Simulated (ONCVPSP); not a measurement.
## Building the ONCV potential for francium (Fr) (LDA (Perdew-Zunger), scalar-relativistic).

* Element: francium
* Generator: ONCVPSP 4.0.1
* Type: optimised norm-conserving Vanderbilt (ONCV)
* Functional: LDA (Perdew-Zunger)
* Relativity: scalar-relativistic
* Frozen core: [Xe] 4f14 5d10
* Valence charge: 9
* Reference configuration: 6s2 6p6 7s1
* Partial waves: 6s+7s: rc 2.90 bohr, ncon 4, nbas 7, qcut 4.8 1/bohr, 2 projectors; 6p: rc 3.00 bohr, ncon 4, nbas 7, qcut 3.8 1/bohr, 1 projector; d scattering state at 0.23 Ha: rc 2.40 bohr, ncon 4, nbas 8, qcut 4.8 1/bohr, 2 projectors, debl 2.9 Ha
* Local potential: polynomial inside 2.30 bohr (lpopt 5, dvloc0 0 Ha)
* Core correction: polynomial model core, fcfact 0.5

Does the generator finish with these settings?

Yes, a potential is produced and its reference levels are reproduced.

Estimate the cutoffs (Ha) at which the residual kinetic energy of the hardest occupied pseudo-wave falls to 1 and 0.1 mHa per electron.

6.6 Ha and 8.2 Ha. The cutoffs count occupied waves only; projector 2 of the d channel, the hardest unoccupied one, needs 41 Ha at the loose tolerance.

What does a ghost test show?

No bound ghost flagged; no localised positive-energy state flagged.

Tests: 6s2 6p6 7s0; 6s2 6p6 7s0.5; 6s2 6p6 7s0 7p1; 6s2 6p5 7s1. Which has the largest error in its energy relative to the reference configuration, and how large is it?

6s2 6p6 7s0 7p1, with +17 meV (all-electron minus pseudo) on +1.73 eV.

The ONCVPSP run behind this needed 7.5 s of wall time on one thread (processor not recorded). The command was `oncvpsp.x < Fr.dat > Fr.out`.
